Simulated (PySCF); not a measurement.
Compound: C3H6NSSi (doublet state).
Numbering: `[CH3:1][CH:2][Si@H:3]([SH:4])[C:5]#[N:6]` (hydrogens: H7, H8, H9 on C1; H10 on C2; H11 on Si3; H12 on S4)

Cartesian coordinates in Å at the GFN2-xTB level; atoms count from 1:
```
atom  x, y, z in Å
C1    -1.6809   -0.3618    0.2976
C2    -0.6785   -0.1382   -0.7634
Si3    1.1122    0.1777   -0.4633
S4     1.8123   -1.0130    1.2082
C5     1.3734    1.9166    0.1785
N6     1.4865    2.9863    0.5701
H7    -2.2486   -1.2770    0.1066
H8    -1.2255   -0.4234    1.2832
H9    -2.4130    0.4518    0.3023
H10   -1.0637   -0.1155   -1.7726
H11    1.9789   -0.0211   -1.6176
H12    1.5481   -2.1830    0.6442
```

The hyperfine couplings belong to this conformer and change with its torsions.

Computed, not measured: UKS B3LYP, pcH-1 on C H N S Si, non-relativistic, mean-field spin-orbit, GIAO in PySCF 2.14.0. Geometry: GFN2-xTB, one conformer, isolated molecule. The geometry wasn't refined by DFT: couplings that depend on bond lengths, twists or pyramidal angles can differ widely from those at the functional's own minimum. The SCF solution wasn't tested for stability.

Principal values of hyperfine tensors in MHz (contact, dipolar and spin–orbit terms together), for some of the nuclei:

```tsv
atom	isotope	A1	A2	A3
H7	1H	102.28	104.02	116.61
C2	13C	5.62	6.84	224.61
H10	1H	-89.67	-55.88	-19.37
Si3	29Si	40.89	45.95	49.87
C5	13C	42.82	43.38	49.77
C1	13C	-33.30	-29.32	-27.16
H11	1H	0.48	1.45	9.90
H8	1H	-1.75	-1.20	10.39
```

Problem. Give the isotropic coupling of each nucleus in MHz and in mT (g = 2.0025), and the anisotropic part.

Solution. a_iso is a third of the trace, T = A − a_iso, and a(mT) = a(MHz)/(g × 13.996). The tensors hold a spin–orbit part: the run splits a_iso into a_FC + a_SO, and T includes its anisotropic share.

```tsv
atom	a_iso (MHz)	a_FC	a_SO	a_iso (mT)	T1	T2	T3
H7	107.64	107.64	0.00	3.840	-5.36	-3.62	8.97
C2	79.02	79.16	-0.14	2.820	-73.40	-72.19	145.59
H10	-54.97	-54.98	0.01	-1.961	-34.70	-0.90	35.60
Si3	45.57	45.61	-0.04	1.626	-4.68	0.38	4.30
C5	45.32	45.33	-0.01	1.617	-2.50	-1.95	4.45
C1	-29.93	-29.94	0.01	-1.068	-3.37	0.61	2.76
H11	3.94	3.94	0.00	0.141	-3.46	-2.49	5.96
H8	2.48	2.48	0.00	0.089	-4.23	-3.68	7.91
```

Problem. What spin density at the nucleus of C2 lies behind its contact coupling (g_N = 1.40482)?

Solution. a_FC = (2μ0/3) gₑ μB g_N μN ρ(0)/(2S·h) = 800.24 MHz × g_N × ρ(0)/(2S), with ρ in bohr⁻³. With a_FC = 79.16 MHz and 2S = 1, ρ(0) = 0.07042 bohr⁻³.

Problem. H9 (1H, g_N = 5.58569) isn't in the table. Its spin density at the nucleus is 0.02941 bohr⁻³. What is its contact coupling?

Solution. By the same relation, a_FC = 131.5 MHz. Its full tensor has the principal values 125.69, 128.57, 140.14 MHz.

Problem. Name the largest traceless tensor T of the table and describe it.

Solution. C2: -73.4, -72.2, 145.6 MHz (the dipolar term alone has -73.2, -72.2, 145.5), axial, in the ratio −1:−1:+2, the form that spin in one p orbital centred on that nucleus gives.

Problem. In a single crystal, with the field along each principal axis of the tensor of H7 in turn, what first-order splitting does this nucleus give (isotropic g, quadrupole terms neglected)?

Solution. 2 lines (I = 1/2), spaced by |A_i|/(g × 13.996): 3.65, 3.71, 4.16 mT along the axes of A1, A2 and A3.

Run time: the PySCF run behind this (12 atoms in its input) took 46 s of wall time on one thread of Arm Neoverse V2, with a peak memory of 0.78 GiB. The host was shared with other jobs, which can slow a run.
